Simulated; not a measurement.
A set of 12 reactions (ligand exchange), with CCSD(T)/CBS values in kJ/mol:

| reaction | ΔE |
| --- | --- |
| `CC(C)BS` + NH₃ → `NBS` + `CCC` | -112.5 |
| `O[SiH](S)CCl` + HCl → `O[SiH](S)Cl` + `CCl` | -104.4 |
| `FC[SiH](F)Cl` + HI → `F[SiH](Cl)I` + `CF` | -99.8 |
| `[SiH3]O[SiH2]BS` + `N[SiH3]` → `[SiH3]NBS` + `[SiH3]O[SiH3]` | -118.3 |
| `C[O][Y]([NH2])[Cl]` + NH₃ → `[NH2][Y]([NH2])[Cl]` + CH₃OH | 84.7 |
| `S=C[SiH2]Br` + H₂Se → `S=C[SiH2][SeH]` + HBr | 32.1 |
| `OB(S)[SiH2][SiH3]` + CH₃OH → `COB(O)S` + `[SiH3][SiH3]` | -138.3 |
| `O[AsH][SiH3]` + `OBOCF` → `FCOBO[SiH3]` + `O[AsH2]` | -63.3 |
| `BC([SiH3])OC` + `[NH2][Sc]([OH])[OH]` → `[NH2][Sc]([OH])[O][SiH3]` + `BCOC` | -118.6 |
| `BOBF` + `COCN` → `BNCOC` + `OBF` | -31.0 |
| `[SiH3]S[SiH2]S` + `O[SiH2][SiH3]` → `[SiH3][SiH2]O[SiH2]S` + `[SiH3]S` | -51.6 |
| `OB(Cl)C=S` + NH₃ → `NB(O)Cl` + `C=S` | -85.0 |

Isolated molecules relaxed with PBE0-D4/def2-TZVP; ΔE leaves out vibrations. CCSD(T)/CBS is the MP2 limit (def2-TZVPP, def2-QZVPP) plus CCSD(T) − MP2 in def2-TZVPP, frozen cores. This one scheme is used for every species. Functionals use def2-TZVPP. B3LYP here is the variant with VWN-RPA as its local correlation; programs differ in this. Elements past krypton have def2 core potentials. For As, Br, I, Sc, Se, Y outer-core shells are correlated without core-valence functions, which leaves a few kJ/mol of doubt a bond. Scalar relativity is left out up to krypton. Each species was taken in one conformer, which may not be the lowest.

Problem. Give the mean, mean absolute and largest difference (level minus CCSD(T)/CBS, kJ/mol) for: PBE-D4, B3LYP-D4, ωB97M-V, B2PLYP, B3LYP, MP2/def2-TZVPP, SCS-MP2/def2-TZVPP, CCSD/def2-TZVPP, CCSD(T)/def2-TZVPP, HF/def2-QZVPP, SCS-MP2/def2-QZVPP, HF/CBS(def2), MP2/CBS(def2), CCSD/CBS(def2). (Best estimate.)

Solution. The calculation gave: 
```tsv
level	mean	mean absolute	largest
PBE-D4	7.3	10.4	29.4
B3LYP-D4	-1.0	2.5	-7.5
ωB97M-V	-0.6	3.2	7.5
B2PLYP	-3.2	4.6	-10.0
B3LYP	-3.7	5.4	-15.4
MP2/def2-TZVPP	-1.6	2.4	-8.3
SCS-MP2/def2-TZVPP	-3.9	4.8	-11.5
CCSD/def2-TZVPP	-2.5	4.6	9.6
CCSD(T)/def2-TZVPP	-0.1	2.1	8.8
HF/def2-QZVPP	-15.5	20.0	-53.9
SCS-MP2/def2-QZVPP	-4.0	5.0	-12.1
HF/CBS(def2)	-15.5	20.1	-54.2
MP2/CBS(def2)	-1.5	3.0	-11.8
CCSD/CBS(def2)	-2.3	3.0	-8.3
```

The largest T1 diagnostic in the set is 0.016, for `C=S` (customary mark 0.02).

CCSD(T)/CBS is a level of theory with its own doubt, and the functionals carry their triple-zeta basis error, so these figures describe this set and don't rank the functionals.

Wall times of runs on species here (2 to 14 atoms): PBE-D4/def2-TZVPP single point (45 runs), 0.25 to 19 s each on 2 to 4 threads, plus one NVIDIA H100 GPU for one of the runs; B97M-V/def2-TZVPP single point (36 runs), 0.7 to 43 s each on 2 to 4 threads, plus one NVIDIA H100 GPU for one of the runs; MP2/def2-QZVPP single point (32 runs), 4.1 to 59 s each on 2 to 4 threads, plus one NVIDIA H100 GPU for one of the runs; PBE0-D4/def2-TZVP vibrational analysis (36 runs), 1.5 s to 9.1 min each on 2 to 4 threads, plus one NVIDIA H100 GPU for one of the runs. They ran on various AMD EPYC, Arm Neoverse and Intel Xeon processors (where recorded). Some hosts and some GPUs were shared, and the program was a development build.
